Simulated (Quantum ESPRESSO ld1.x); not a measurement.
The run below uses ld1.x (Quantum ESPRESSO 7.5).

```
 &input
    atom='Fm',
    iswitch=1,
    rel=2,
    dft='PBESOL',
    config='[Ne] 3s2 3p2',
    rel_dist='average',
    verbosity='high',
    lsmall=.true.,
    prefix='ld1',
    max_out_wfc=37,
    file_charge='ld1.rho',
 /
```

Command: `OMP_NUM_THREADS=1 ld1.x < ld1.in > ld1.out`

Output (excerpt):

```
     Program LD1 v.7.5 starts

     --------------------------- All-electron run ----------------------------

     dirac relativistic calculation

     atomic number is100.00
     dft =PBESOL   lsd =0 sic =0 latt =0  beta=0.20 tr2=1.0E-14
     Exchange-correlation= PBESOL
                           (   1   4  10   8   0   0   0)
     mesh =2153 r(mesh) = 100.56757 a.u. xmin = -8.00 dx = 0.00800
     1 Ry =  13.60569312 eV, c = 137.03599908

     n l j   nl                  e(Ry)          e(Ha)          e(eV)
     Spin orbit split results
     1 0 0.5 1S 1( 2.00)  -11126.686326274   -5563.343163137-151386.2796311
     2 0 0.5 2S 1( 2.00)   -2642.813147017   -1321.406573508 -35957.3046597
     2 1 0.5 2P 1( 2.00)   -2583.153866292   -1291.576933146 -35145.5987942
     2 1 1.5 2P 1( 4.00)   -2142.909051420   -1071.454525710 -29155.7629441
     3 0 0.5 3S 1( 2.00)   -1062.263298634    -531.131649317 -14452.8284570
     3 1 0.5 3P 1( 0.67)   -1040.942888756    -520.471444378 -14162.7495030
     3 1 1.5 3P 1( 1.33)    -919.789600712    -459.894800356 -12514.3750450
     Averaged results
     1 0     1S 1( 2.00)  -11126.686326274   -5563.343163137-151386.2796311
     2 0     2S 1( 2.00)   -2642.813147017   -1321.406573508 -35957.3046597
     2 1     2P 1( 6.00)   -2289.657323044   -1144.828661522 -31152.3748942
     3 0     3S 1( 2.00)   -1062.263298634    -531.131649317 -14452.8284570
     3 1     3P 1( 2.00)    -960.174030060    -480.087015030 -13063.8331977

     final scf error:  1.5E-15 reached in  21 iterations

     Etot =  -48563.106382 Ry,  -24281.553191 Ha, -660734.722528 eV

     Ekin =   67695.062404 Ry,   33847.531202 Ha,  921038.245005 eV
     Encl = -119170.523087 Ry,  -59585.261543 Ha,-1621397.566427 eV
     Eh   =    3385.601833 Ry,    1692.800917 Ha,   46063.459577 eV
     Exc  =    -473.247531 Ry,    -236.623766 Ha,   -6438.860684 eV
```

Run on one thread of a shared host, so times are rough (Intel(R) Xeon(R) Processor @ 2.60GHz): 0.56 s of CPU time, 0.59 s wall, 21 iterations on 2153 mesh points.
